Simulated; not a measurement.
Two members of one family (Series (H2AlX)3), computed with an electronic-structure code in the gas phase. Binding counts from free atoms in the multiplicity of their measured ground term, without zero-point energy. A dash marks a value that wasn't run or was left out as unsound. The structures are stationary points that may keep the symmetry of their start. Remarks come from the PBE and PBE0 runs and from stability tests at other levels; not every state was tested. HOMO above LUMO (over both spins in singlets and doublets, within one spin in higher multiplets; at PBE or PBE0), or a gap under 0.15 eV within one spin, warns that the state may not be the lowest or that an electron is smeared out.

First: (H2Al-mu-OMe)3 (singlet, charge 0, PBE-D4/def2-SVP geometry).

Cartesian coordinates in Å:
```
Al -0.540 1.440 1.095
H 0.113 2.673 1.881
H -2.113 1.166 1.012
O 0.317 -0.130 1.653
C 1.554 -0.049 2.400
Al -0.312 -1.835 1.137
H 0.829 -2.875 1.552
H -1.854 -2.024 1.514
O -0.271 -1.446 -0.707
C -1.275 -2.025 -1.561
Al 0.913 -0.140 -1.349
H 2.318 -0.374 -0.625
H 0.729 -0.067 -2.941
O 0.104 1.417 -0.677
C -0.298 2.504 -1.528
H 1.747 1.010 2.661
H 1.472 -0.643 3.332
H 2.392 -0.435 1.784
H -1.095 -3.115 -1.681
H -2.283 -1.868 -1.125
H -1.227 -1.548 -2.561
H -0.108 2.237 -2.586
H 0.274 3.421 -1.274
H -1.384 2.706 -1.405
```

| level | HOMO (eV) | LUMO (eV) | gap (eV) | vertical IE (eV) | vertical triplet (eV) | binding per atom (eV) |
| --- | --- | --- | --- | --- | --- | --- |
| PBE-D4/def2-SVP | -6.39 | -0.49 | 5.90 | – | – | 3.73 |
| PBE-D4/def2-TZVP | -6.46 | -0.78 | 5.68 | 8.71 | 5.61 | 3.69 |
| r2SCAN-D4/def2-TZVP | -6.78 | -0.40 | 6.38 | – | 6.03 | 3.69 |
| PBE0-D4/def2-SVP | -7.69 | 0.35 | 8.03 | – | – | 3.69 |
| PBE0-D4/def2-TZVP | -7.73 | 0.03 | 7.77 | 9.36 | 6.37 | 3.64 |

Second: (H2Al-mu-NHMe)3 (singlet, charge 0, PBE-D4/def2-SVP geometry).

```xyz
27

Al    0.1921   -2.1057    0.4349
H    -1.1704   -2.9204    0.1785
H     1.4930   -2.8117    1.0691
N    -0.2512   -0.5393    1.5529
C    -0.9756   -0.9846    2.7750
Al   -1.2725    0.8770    0.6426
H    -1.6218    2.0162    1.7267
H    -2.4233    0.1657   -0.2310
N     0.0215    1.6311   -0.6527
C     0.4977    2.9991   -0.3049
Al    1.5885    0.4842   -0.9981
H     2.2666    0.9620   -2.3790
H     2.4183    0.4455    0.3829
N     0.7897   -1.2930   -1.2718
C    -0.2073   -1.3315   -2.3750
H     0.6582   -0.1392    1.8447
H    -0.4152   -1.7705    3.3251
H    -1.9545   -1.4174    2.4822
H    -1.1674   -0.1401    3.4703
H    -0.4976    1.7004   -1.5433
H     1.0523    2.9619    0.6537
H    -0.3441    3.7090   -0.1753
H     1.1850    3.4024   -1.0802
H     1.5918   -1.8810   -1.5534
H    -1.1355   -0.8180   -2.0499
H     0.1741   -0.8311   -3.2921
H    -0.4922   -2.3711   -2.6318
```

**Question.** Estimate the same table for the second.

**Answer.** 
```
              level  HOMO (eV)  LUMO (eV)  gap (eV)  vertical IE (eV)  vertical triplet (eV)  binding per atom (eV)
    PBE-D4/def2-SVP      -6.29      -0.47      5.82                 –                      –                   3.61
   PBE-D4/def2-TZVP      -6.36      -0.80      5.55              8.63                   5.67                   3.58
r2SCAN-D4/def2-TZVP      -6.67      -0.39      6.28                 –                   6.11                   3.55
   PBE0-D4/def2-SVP      -7.57       0.34      7.91                 –                      –                   3.57
  PBE0-D4/def2-TZVP      -7.61      -0.01      7.59              9.25                   6.41                   3.54
```

Remarks: gap within one spin near zero at PBE or PBE0 (+1 doublet), gap within one spin near zero at PBE or PBE0 (triplet).

Wall times with 24 to 27 atoms in the input: PBE-D4/def2-SVP single point (2 runs), 3.2 to 3.8 s each; PBE0-D4/def2-SVP single point (2 runs), 5.5 to 6.5 s each; PBE-D4/def2-TZVP single point (7 runs), 6.5 to 48 s each; r2SCAN-D4/def2-TZVP single point (4 runs), 15 to 96 s each; PBE0-D4/def2-TZVP single point (8 runs), 12 s to 3 min each; PBE-D4/def2-SVP relaxation (2 runs), 26 s to 1.7 min each. They ran on 4 threads of Arm Neoverse V2. Launch command: `dft run in.yaml --threads 4 --pin off --events-out ev --progress --plain --max-ram 6963MiB`. This isn't a like-for-like benchmark. The hosts were shared, and the program was a development build.
